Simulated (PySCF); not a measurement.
B3LYP has the VWN-RPA correlation part, as in Gaussian. Delta-SCF ions had no search for a lower state. Excitations are Tamm–Dancoff values on a coarser integration grid. The basis has no diffuse functions, so Rydberg states are missing or too high.

# CH6N2Si, SMILES `C1N[SiH2]N1` (charge 0, multiplicity 1)

Method: B3LYP-D3(BJ)/def2-TZVP // PBE0-D4/def2-TZVP (PySCF 2.14.0).

- HOMO: -6.29 eV
- dipole moment: 0.64 D
- HOMO–LUMO gap: 6.07 eV
- LUMO: -0.22 eV
- S1 excitation (TDA): 4.96 eV
- S1 oscillator strength: 0.001
- T1 excitation (TDA): 4.73 eV
- S1–T1 gap (TDA): 0.23 eV
- vertical ionisation energy (Delta-SCF): 8.60 eV
- total energy: -11995.40 eV
- cost: roughly 110 core-seconds

Bonded distances (Å): C1–N2 1.470, C1–N4 1.470, C1–H5 1.098, C1–H6 1.098, N2–Si3 1.729, N2–H7 1.005, Si3–N4 1.729, Si3–H8 1.492, Si3–H9 1.492, N4–H10 1.005. Angles (°): N2–C1–N4 98.3, N2–C1–H5 112.5, N2–C1–H6 112.5, N4–C1–H5 112.5, N4–C1–H6 112.5, H5–C1–H6 108.4, C1–N2–Si3 90.8, C1–N2–H7 118.2, Si3–N2–H7 130.1, N2–Si3–N4 80.1, N2–Si3–H8 117.4, N2–Si3–H9 117.4, N4–Si3–H8 117.4, N4–Si3–H9 117.4, H8–Si3–H9 106.1, C1–N4–Si3 90.8, C1–N4–H10 118.2, Si3–N4–H10 130.0.
